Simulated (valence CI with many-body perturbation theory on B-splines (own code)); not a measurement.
**E1 transitions of Mc C**

Level of theory: configuration interaction combined with many-body perturbation theory (CI+MBPT): six valence electrons over a frozen Dirac-Fock core [Ne], radial functions for each j: 9 s, 9 p, 8 d, 6 f, 3 g, 1 h, with the one-electron correlation potential Σ1, the two-electron term Σ2, the three-electron term Σ3, Breit, model QED; selected CI, second order for the rest, scaled by the run's own slope (own B-spline code, finite nucleus).

The last digits are not significant, and no measured levels were compared; by estimate large intervals hold to a few tenths of a per cent, small ones and those within an open d or f shell to about a per cent. Among the levels kept, up to 1800 cm⁻¹ of a level comes from second order outside the variational space, and about a tenth of that is noise between levels of different J, which matters for small intervals. The start configuration was taken from a lighter ion of the sequence.

Lines 101 to 150 of 193 in falling wavelength, among levels below 4393.1 eV, chosen from the strongest by gf and those to the six lowest levels. Wavelengths and rates use the calculated energies. Electric multipoles are in the length gauge with retardation, E1 and E2 with the static RPA response of the core. Weak lines are less certain than strong ones. Lines between different terms over intervals too small for the method are left out, as are lines whose strength nearly cancels. The highest levels of a list are the least certain.

Levels are named by their leading jj configuration (3d3/2^4 stands for four electrons in 3d with j = 3/2), which in mixed levels can hold well under half, so a name can repeat and another be missing. Letters in brackets count levels of one name in rising energy.

| λ vac (Å) | Upper | Lower | A (s⁻¹) | log gf | Branch % |
| --- | --- | --- | --- | --- | --- |
| 26.17 | (3s 3p1/2^2 3p3/2^2 3d3/2) J=2 [c] | (3s^2 3p1/2 3p3/2^2 3d3/2) J=2 [a] | 1.15e+10 | -2.23 | 0.0 |
| 26.11 | (3s^2 3p1/2^2 3d3/2 3d5/2) J=4 | (3s^2 3p1/2^2 3p3/2 3d5/2) J=4 | 4.57e+10 | -1.38 | 1.0 |
| 26.08 | (3s 3p1/2^2 3p3/2^2 3d3/2) J=2 [b] | (3s 3p1/2^2 3p3/2^3) J=2 | 8.95e+09 | -2.34 | 0.0 |
| 25.63 | (3s^2 3p1/2 3p3/2 3d3/2^2) J=2 [b] | (3s^2 3p1/2 3p3/2^2 3d3/2) J=2 [b] | 3.54e+09 | -2.76 | 0.0 |
| 25.60 | (3s^2 3p1/2 3p3/2^2 3d3/2) J=2 [c] | (3s^2 3p1/2 3p3/2^3) J=2 | 5.87e+09 | -2.54 | 0.0 |
| 24.29 | (3s^2 3p1/2 3p3/2^2 3d3/2) J=1 [c] | (3s^2 3p1/2 3p3/2^3) J=1 | 2.83e+10 | -2.12 | 0.0 |
| 23.79 | (3s^2 3p1/2 3p3/2 3d3/2^2) J=2 [b] | (3s^2 3p1/2 3p3/2^2 3d3/2) J=1 [b] | 6.13e+09 | -2.58 | 0.0 |
| 11.94 | (3s^2 3p1/2^2 3d5/2^2) J=2 | (3s^2 3p1/2^2 3p3/2 3d5/2) J=1 | 2.21e+12 | -0.63 | 24.9 |
| 11.90 | (3s^2 3p1/2^2 3d5/2^2) J=4 | (3s^2 3p1/2^2 3p3/2 3d5/2) J=3 | 5.95e+12 | 0.06 | 72.7 |
| 11.83 | (3s^2 3p1/2^2 3d3/2 3d5/2) J=3 | (3s^2 3p1/2^2 3p3/2 3d3/2) J=3 | 7.59e+11 | -0.95 | 18.3 |
| 11.80 | (3s^2 3p1/2^2 3p3/2 3d5/2) J=2 | (3s^2 3p1/2^2 3p3/2^2) J=2 | 2.74e+12 | -0.54 | 100.0 |
| 11.69 | (3s^2 3p1/2^2 3d5/2^2) J=2 | (3s^2 3p1/2^2 3p3/2 3d5/2) J=3 | 1.10e+12 | -0.95 | 12.4 |
| 11.66 | (3s^2 3p1/2^2 3d3/2 3d5/2) J=3 | (3s^2 3p1/2^2 3p3/2 3d3/2) J=2 | 3.34e+12 | -0.32 | 80.6 |
| 11.64 | (3s^2 3p1/2^2 3d3/2 3d5/2) J=2 | (3s^2 3p1/2^2 3p3/2 3d3/2) J=1 | 2.63e+12 | -0.57 | 60.2 |
| 11.63 | (3s^2 3p1/2^2 3p3/2 3d5/2) J=1 | (3s^2 3p1/2^2 3p3/2^2) J=0 | 4.15e+12 | -0.60 | 89.7 |
| 11.62 | (3s^2 3p1/2^2 3d3/2 3d5/2) J=2 | (3s^2 3p1/2^2 3p3/2 3d3/2) J=3 | 1.17e+11 | -1.93 | 2.7 |
| 11.57 | (3s^2 3p1/2^2 3d3/2 3d5/2) J=4 | (3s^2 3p1/2^2 3p3/2 3d3/2) J=3 | 4.33e+12 | -0.11 | 98.7 |
| 11.52 | (3s^2 3p1/2^2 3d3/2 3d5/2) J=1 | (3s^2 3p1/2^2 3p3/2 3d3/2) J=0 | 2.21e+12 | -0.88 | 48.7 |
| 11.51 | (3s^2 3p1/2^2 3d3/2 3d5/2) J=1 | (3s^2 3p1/2^2 3p3/2 3d3/2) J=1 | 2.02e+12 | -0.92 | 44.6 |
| 11.49 | (3s^2 3p1/2^2 3p3/2 3d5/2) J=3 | (3s^2 3p1/2^2 3p3/2^2) J=2 | 7.13e+12 | -0.01 | 100.0 |
| 11.46 | (3s^2 3p1/2^2 3d3/2 3d5/2) J=2 | (3s^2 3p1/2^2 3p3/2 3d3/2) J=2 | 1.59e+12 | -0.81 | 36.2 |
| 11.44 | (3s^2 3p1/2^2 3d5/2^2) J=0 | (3s^2 3p1/2^2 3p3/2 3d5/2) J=1 | 9.52e+12 | -0.73 | 100.0 |
| 11.39 | (3s^2 3p1/2^2 3d5/2^2) J=4 | (3s^2 3p1/2^2 3p3/2 3d5/2) J=4 | 2.22e+12 | -0.41 | 27.2 |
| 11.38 | (3s^2 3p1/2^2 3d5/2^2) J=2 | (3s^2 3p1/2^2 3p3/2 3d5/2) J=2 | 5.54e+12 | -0.27 | 62.4 |
| 11.33 | (3s^2 3p1/2^2 3d3/2 3d5/2) J=1 | (3s^2 3p1/2^2 3p3/2 3d3/2) J=2 | 2.55e+11 | -1.83 | 5.6 |
| 11.26 | (3s^2 3p1/2^2 3p3/2 3d5/2) J=1 | (3s^2 3p1/2^2 3p3/2^2) J=2 | 4.75e+11 | -1.57 | 10.2 |
| 7.359 | (3s^2 3p1/2^2 3d5/2^2) J=4 | (3s^2 3p1/2^2 3p3/2 3d3/2) J=3 | 7.07e+09 | -3.29 | 0.1 |
| 7.285 | (3s^2 3p1/2^2 3d5/2^2) J=2 | (3s^2 3p1/2^2 3p3/2 3d3/2) J=1 | 8.16e+09 | -3.49 | 0.1 |
| 7.278 | (3s^2 3p1/2^2 3d5/2^2) J=2 | (3s^2 3p1/2^2 3p3/2 3d3/2) J=3 | 1.70e+09 | -4.17 | 0.0 |
| 7.214 | (3s^2 3p1/2^2 3d5/2^2) J=2 | (3s^2 3p1/2^2 3p3/2 3d3/2) J=2 | 2.79e+09 | -3.96 | 0.0 |
| 7.096 | (3s^2 3p1/2^2 3d5/2^2) J=0 | (3s^2 3p1/2^2 3p3/2 3d3/2) J=1 | 5.37e+08 | -5.39 | 0.0 |
| 4.112 | (3s^2 3p1/2 3p3/2^3) J=1 | (3s^2 3p1/2^2 3p3/2 3d3/2) J=0 | 1.72e+10 | -3.88 | 3.8 |
| 4.110 | (3s^2 3p1/2 3p3/2^3) J=1 | (3s^2 3p1/2^2 3p3/2 3d3/2) J=1 | 3.48e+10 | -3.58 | 7.6 |
| 4.093 | (3s^2 3p1/2 3p3/2^3) J=2 | (3s^2 3p1/2^2 3p3/2 3d3/2) J=1 | 1.12e+11 | -2.85 | 24.8 |
| 4.091 | (3s^2 3p1/2 3p3/2^3) J=2 | (3s^2 3p1/2^2 3p3/2 3d3/2) J=3 | 1.29e+08 | -5.79 | 0.0 |
| 4.088 | (3s^2 3p1/2 3p3/2^3) J=1 | (3s^2 3p1/2^2 3p3/2 3d3/2) J=2 | 2.52e+08 | -5.72 | 0.1 |
| 4.071 | (3s^2 3p1/2 3p3/2^3) J=2 | (3s^2 3p1/2^2 3p3/2 3d3/2) J=2 | 1.00e+11 | -2.90 | 22.2 |
| 3.936 | (3s 3p1/2^2 3p3/2^2 3d3/2) J=4 | (3s^2 3p1/2^2 3p3/2 3d5/2) J=3 | 3.97e+11 | -2.08 | 1.0 |
| 3.907 | (3s 3p1/2^2 3p3/2^2 3d3/2) J=3 [a] | (3s^2 3p1/2^2 3p3/2 3d5/2) J=2 | 1.57e+11 | -2.60 | 0.4 |
| 3.890 | (3s 3p1/2^2 3p3/2^2 3d3/2) J=2 [b] | (3s^2 3p1/2^2 3p3/2 3d5/2) J=1 | 2.33e+11 | -2.58 | 0.3 |
| 3.289 | (3s 3p1/2^2 3p3/2^2 3d3/2) J=2 [a] | (3s^2 3p1/2^2 3p3/2 3d3/2) J=1 | 1.71e+13 | -0.86 | 67.0 |
| 3.288 | (3s 3p1/2^2 3p3/2^2 3d3/2) J=2 [a] | (3s^2 3p1/2^2 3p3/2 3d3/2) J=3 | 1.44e+11 | -2.93 | 0.6 |
| 3.285 | (3s 3p1/2^2 3p3/2^2 3d3/2) J=1 [a] | (3s^2 3p1/2^2 3p3/2 3d3/2) J=0 | 2.01e+13 | -1.01 | 57.8 |
| 3.284 | (3s 3p1/2^2 3p3/2^2 3d3/2) J=1 [a] | (3s^2 3p1/2^2 3p3/2 3d3/2) J=1 | 1.38e+13 | -1.17 | 39.8 |
| 3.275 | (3s 3p1/2^2 3p3/2^2 3d3/2) J=2 [a] | (3s^2 3p1/2^2 3p3/2 3d3/2) J=2 | 8.14e+12 | -1.18 | 31.9 |
| 3.273 | (3s 3p1/2^2 3p3/2^2 3d3/2) J=3 [a] | (3s^2 3p1/2^2 3p3/2 3d3/2) J=3 | 1.86e+12 | -1.68 | 4.7 |
| 3.270 | (3s 3p1/2^2 3p3/2^2 3d3/2) J=1 [a] | (3s^2 3p1/2^2 3p3/2 3d3/2) J=2 | 7.03e+11 | -2.47 | 2.0 |
| 3.268 | (3s 3p1/2^2 3p3/2^2 3d3/2) J=4 | (3s^2 3p1/2^2 3p3/2 3d3/2) J=3 | 3.83e+13 | -0.26 | 98.6 |
| 3.262 | (3s^2 3p1/2 3p3/2^2 3d3/2) J=1 [a] | (3s^2 3p1/2^2 3p3/2^2) J=0 | 1.22e+13 | -1.23 | 32.9 |
| 3.260 | (3s 3p1/2^2 3p3/2^2 3d3/2) J=3 [a] | (3s^2 3p1/2^2 3p3/2 3d3/2) J=2 | 3.75e+13 | -0.38 | 94.4 |

(1) How does gf follow from A for the line at 3.275 Å?

## Answers

(1) gf = 1.4992 × (2J+1)_upper × A / σ², with σ = 30536202 cm⁻¹ and 2J+1 = 5: gf = 0.0655.

Run time: the calculation behind this took 5.7 min on one thread of Intel Xeon at 2.3 GHz. The host was shared with other jobs, which can slow a run.
